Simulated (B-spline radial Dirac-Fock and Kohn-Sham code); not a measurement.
Calculated with a radial atomic solver, using Dirac-Fock energy differences between relaxed states, corrected for Breit and QED terms. Free atoms and ions in their tabulated ground configurations, energies from the vacuum level.

**Question.** Order these levels by binding energy, lowest first.
A. Sg²⁺ 2p1/2
B. Db⁴⁺ 2p1/2
C. Cd⁷⁺ 1s
D. Er⁺ 1s
E. Am⁶⁺ 2p1/2
F. Cf⁷⁺ 2p1/2

**Answer.** E (23043.0 eV), F (25228.5 eV), C (26848.0 eV), B (30915.0 eV), A (31812.1 eV), D (57489.6 eV).

**Question.** Order these levels by binding energy, lowest first.
A. At 4d5/2
B. Ag³⁺ 3s
C. Sc⁺ 2p3/2
D. Rf²⁺ 5p1/2
E. Yb 4s
F. I 3d3/2

**Answer.** C (418.5 eV), D (479.0 eV), E (492.4 eV), A (511.3 eV), F (639.7 eV), B (771.6 eV).

**Question.** Order these levels by binding energy, lowest first.
A. Rf 4f7/2
B. Fe⁺ 2s
C. Es⁴⁺ 4f5/2
D. Te³⁺ 3p1/2
E. Ru⁶⁺ 3p1/2
F. Sc 2s

**Answer.** F (510.5 eV), E (592.6 eV), C (621.3 eV), A (697.4 eV), B (871.4 eV), D (915.6 eV).

**Question.** Order these levels by binding energy, lowest first.
A. Pb⁵⁺ 3p1/2
B. Fr⁷⁺ 3p1/2
C. Zr⁵⁺ 2s
D. Yb⁵⁺ 3p1/2
E. Pt³⁺ 3s
F. Re⁵⁺ 3s

**Answer.** D (2259.8 eV), C (2615.2 eV), F (3014.7 eV), E (3350.9 eV), A (3629.9 eV), B (4415.9 eV).
